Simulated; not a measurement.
Cd XLIV, configuration [He] 2s2 3p1 (not the ground configuration). All-electron calculation, scalar-relativistic Kohn-Sham, PBE, spin-polarised, spherical densities, finite nucleus; open shells are filled with parallel spins first (spin-orbit coupling, left out, can overturn this in heavy ions); Fermi nuclear charge, rms radius 4.6087 fm. Program: a radial shooting solver on a logarithmic mesh with Libxc functionals.

Radial electron density D(r) = 4 pi r^2 rho(r):

r (bohr),D(r) (e/bohr),spin D(r)
0.00144,2.547,-0.000242
0.001611,3.090,-0.000286
0.001787,3.692,-0.000330
0.001983,4.402,-0.000378
0.002218,5.307,-0.000429
0.002461,6.299,-0.000474
0.002731,7.457,-0.000509
0.003055,8.914,-0.000524
0.003389,10.49,-0.000502
0.003791,12.44,-0.000411
0.004207,14.52,-0.000226
0.004668,16.87,0.000107
0.005221,19.72,0.000718
0.005793,22.67,0.00164
0.006428,25.90,0.00305
0.00719,29.66,0.00539
0.007978,33.38,0.00864
0.008923,37.55,0.0138
0.009901,41.48,0.0208
0.01099,45.33,0.0307
0.01229,49.22,0.0458
0.01363,52.41,0.0656
0.01525,55.16,0.0950
0.01692,56.86,0.132
0.01878,57.54,0.182
0.021,56.96,0.253
0.0233,55.11,0.338
0.02586,52.00,0.445
0.02892,47.39,0.588
0.03209,42.19,0.747
0.0359,36.05,0.945
0.03983,30.32,1.15
0.0442,25.09,1.35
0.04943,20.53,1.56
0.05485,17.63,1.71
0.06086,16.15,1.79
0.06808,15.99,1.76
0.07554,16.79,1.61
0.08449,18.03,1.29
0.09375,18.91,0.900
0.104,19.02,0.477
0.1164,18.03,0.112
0.1291,16.15,-0.00602
0.1444,13.52,0.236
0.1602,11.01,0.855
0.1778,8.907,1.80
0.1989,7.319,2.98
0.2207,6.412,3.95
0.2448,5.783,4.54
0.2739,5.081,4.56
0.3039,4.226,4.03
0.3399,3.120,3.06
0.3771,2.087,2.07
0.4185,1.225,1.22
0.4681,0.5860,0.585
0.5194,0.2501,0.250
0.5763,0.08940,0.0894
0.6446,0.02375,0.0238
0.7153,0.005553,0.00555
0.8,0.0008905,0.000891
0.8877,0.0001240,0.000124

D(r) has 2 maxima, at r = 0.0189, 0.0999 bohr, and minima at 0.0649 bohr, inside which lie 2.13 electrons.

Timing: the calculation behind this took 0.08 s of wall time on one thread of Intel Xeon Platinum 8375C. The host was shared with other jobs, which can slow a run.
